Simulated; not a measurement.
Species: InF₃, net charge 0, triplet state. 
Geometry from a B3LYP-D3(BJ)/def2-TZVP optimisation:
```xyz
4

In    -0.0975    -0.2383    -0.3262
F     -1.6985    -0.6329     0.7488
F      0.6395     1.7392     0.0902
F      1.5897     0.1909     0.9371
```
Charge 0, spin multiplicity 3.

Total electronic energies in hartree. Correlated levels leave the core frozen; radicals and triplets are spin-unrestricted; no spin-orbit term is included. The frozen core is the preceding noble-gas configuration, with the filled d and f shells of earlier blocks. Past Kr the def2 sets carry scalar-relativistic core potentials. 

```tsv
level	program	energy (Eh)
revPBE-D3(BJ)/def2-TZVPD	unnamed code + dftd3	-489.71669
revPBE/def2-TZVPD	unnamed code	-489.71309
r2SCAN/def2-TZVPD	unnamed code	-489.71006
B3LYP-D4/def2-TZVPD	unnamed code + dftd4	-489.82293
BHLYP-D4/def2-TZVPD	unnamed code + dftd4	-489.55383
HSE06-D4/def2-TZVPD	unnamed code + dftd4	-489.45028
CAM-B3LYP-D3(BJ)/def2-TZVPD	unnamed code + dftd3	-489.66293
B2GP-PLYP-D3(BJ)/def2-TZVPD	unnamed code + dftd3	-489.19014
```

Totals of different functionals don't rank their quality; only differences between species are comparable.
